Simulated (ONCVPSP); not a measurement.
# Ac (Z = 89): one change to an ONCV potential, before and after

```json
{
 "Element": "Ac",
 "Generator": "ONCVPSP 4.0.1",
 "Type": "optimised norm-conserving Vanderbilt (ONCV)",
 "Functional": "PBE",
 "Relativity": "scalar-relativistic",
 "Frozen core": "[Xe] 4f14 5d10",
 "Valence charge": "11",
 "Reference configuration": "6s2 6p6 6d1 7s1.5 7p0.5",
 "Partial waves": "6s+7s: rc 2.50 bohr, ncon 4, nbas 8, qcut 4.3 1/bohr, 2 projectors; 6p+7p: rc 3.00 bohr, ncon 3, nbas 8, qcut 4.1 1/bohr, 2 projectors; 6d: rc 3.65 bohr, ncon 3, nbas 8, qcut 5.2 1/bohr, 2 projectors, debl 2.4 Ha; f scattering state at 0.23 Ha: rc 3.15 bohr, ncon 5, nbas 8, qcut 3.1 1/bohr, 1 projector",
 "Local potential": "polynomial inside 1.95 bohr (lpopt 5, dvloc0 0 Ha)",
 "Core correction": "Teter function, fcfact 3.5, rcfact 1.65"
}
```

In the f channel the program set the typed energies aside and used -0.021 Ha.

Change: s: qcut 3; p: qcut 2.8; d: qcut 3.6; f: qcut 2.1.

Cutoffs: the cutoffs (Ha) at which the residual kinetic energy of the hardest occupied pseudo-wave falls to 1 and 0.1 mHa per electron; they do not see the model core or the augmentation charge, which bear on the density cutoff. Errors are all-electron minus pseudo energies relative to the spin-unpolarised reference configuration.

Predict the effect on cutoff, ghosts and configuration errors.

The potential gets harder (7.1 Ha and 9.0 Ha → 9.3 Ha and 27 Ha); of the 4 tests that both files solve, the error grows in 2 and shrinks in 0 by more than 15 % and 0.3 meV (median size 2.3 → 2.6 meV); the range in which the d phases agree widens (upper end 0.8 → 3.1); neither file shows a bound ghost.

| quantity | base | changed |
| --- | --- | --- |
| cutoff, loose | 7.1 Ha | 9.3 Ha |
| cutoff, tight | 9.0 Ha | 27 Ha |
| loose cutoff by channel | s 7.1 Ha, p 4.0 Ha, d 3.7 Ha | s 9.3 Ha, p 3.8 Ha, d 3.8 Ha |
| bound ghosts | none | none |
| GHOST(+) flags under 300 eV | s at 55.8 eV | s at 39.5 eV |
| error for 6s2 6p6 6d1 7s2 7p0, meV [ΔE -1.40 eV] | -0.7 | -0.9 |
| error for 6s2 6p6 6d1 7s1 7p0, meV [ΔE 4.86 eV] | -3.3 | -3.6 |
| error for 6s2 6p6 6d1 7s0 7p0, meV [ΔE 16.11 eV] | -30 | -36 |
| error for 6s2 6p6 6d1 7s1 7p1, meV [ΔE 1.44 eV] | -1.2 | -1.5 |
| s: phases at 2.54 bohr within 0.05 rad from the reference energy up to (Ha; the scan ends near 5) | 1.8 | 1.0 |
| p: phases at 3.04 bohr within 0.05 rad from the reference energy up to (Ha; the scan ends near 5) | 2.1 | 2.2 |
| d: phases at 3.71 bohr within 0.05 rad from the reference energy up to (Ha; the scan ends near 5) | 0.8 | 3.1 |
| f: phases at 3.19 bohr within 0.05 rad from the reference energy up to (Ha; the scan ends near 5) | 0.2 | 0.2 |
| rms error of d²Exc/dni dnj with the model core, mHa | 1.62 | 1.64 |

Base: The cutoffs count occupied waves only; projector 1 of the f channel, the hardest unoccupied one, needs 26 Ha at the loose tolerance. Changed file: The cutoffs count occupied waves only; projector 1 of the f channel, the hardest unoccupied one, needs 27 Ha at the loose tolerance.

Of two timed runs behind this, the shorter needed 5 s of wall time and the longer 5.3 s, on one thread (processor not recorded).
